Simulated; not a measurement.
Gd3+, 61 electrons, occupied as [Xe] 4f6 6p1 (not the ground configuration). Method: scalar-relativistic Kohn-Sham, OLYP, spin-polarised, spherical densities, point nucleus; open shells are filled with parallel spins first (spin-orbit coupling, left out, can overturn this in heavy ions); computed with a radial shooting solver on a logarithmic mesh with Libxc functionals.

Local quantities along the radius. ELF = 1/(1 + alpha^2) is the electron localisation function; alpha = (tau - tau_W)/tau_unif compares the Pauli kinetic energy density with that of the uniform gas (summed over spins); 4 pi r^2 rho is in e/bohr; -r V(r) is the screened charge that the Kohn-Sham potential of spin up presents (atomic units). tau is taken from the large components.

| r (bohr) | ELF | alpha | 4 pi r^2 rho | -r V(r) |
|---|---|---|---|---|
| 0.001236 | 0.999 | 0.02434 | 5.832 | 63.58 |
| 0.001676 | 0.999 | 0.02575 | 9.433 | 63.41 |
| 0.002253 | 0.999 | 0.02826 | 14.78 | 63.20 |
| 0.003053 | 0.999 | 0.03265 | 22.81 | 62.91 |
| 0.004138 | 0.998 | 0.04015 | 33.96 | 62.51 |
| 0.005608 | 0.997 | 0.05346 | 48.13 | 61.98 |
| 0.007601 | 0.994 | 0.07880 | 63.89 | 61.28 |
| 0.0103 | 0.983 | 0.1319 | 77.80 | 60.36 |
| 0.01385 | 0.941 | 0.2509 | 85.04 | 59.21 |
| 0.01877 | 0.768 | 0.5491 | 83.24 | 57.69 |
| 0.02544 | 0.437 | 1.134 | 76.62 | 55.75 |
| 0.03448 | 0.334 | 1.411 | 78.12 | 53.40 |
| 0.04672 | 0.551 | 0.9033 | 95.64 | 50.57 |
| 0.06332 | 0.740 | 0.5933 | 112.9 | 47.16 |
| 0.08582 | 0.629 | 0.7685 | 104.4 | 43.17 |
| 0.1154 | 0.349 | 1.366 | 86.11 | 38.75 |
| 0.1564 | 0.520 | 0.9599 | 93.81 | 33.89 |
| 0.2119 | 0.745 | 0.5849 | 96.37 | 28.81 |
| 0.2872 | 0.445 | 1.117 | 58.78 | 23.72 |
| 0.3893 | 0.296 | 1.544 | 42.16 | 18.86 |
| 0.5276 | 0.721 | 0.6225 | 49.58 | 14.33 |
| 0.7093 | 0.600 | 0.8165 | 33.53 | 10.61 |
| 0.9613 | 0.321 | 1.453 | 16.24 | 7.773 |
| 1.303 | 0.590 | 0.8336 | 10.50 | 5.954 |
| 1.766 | 0.634 | 0.7591 | 4.871 | 4.731 |
| 2.393 | 0.090 | 3.173 | 1.194 | 3.909 |
| 3.243 | 0.211 | 1.936 | 0.5070 | 3.906 |
| 4.36 | 0.392 | 1.246 | 0.2365 | 3.456 |
| 5.909 | 0.086 | 3.250 | 0.03746 | 3.494 |
| 8.008 | 0.002 | 23.70 | 0.001398 | 3.300 |

On this mesh the ELF has minima near r = 0.034, 0.12, 0.33, 0.96, 2.8 bohr, which separate the shells, and maxima near 0.063 (0.74), 0.21 (0.75), 0.53 (0.72), 1.5 (0.69), 3.8 (0.41).

The calculation behind this took 0.26 s on one thread of Arm Neoverse V2. The host was shared, so the time is rough.
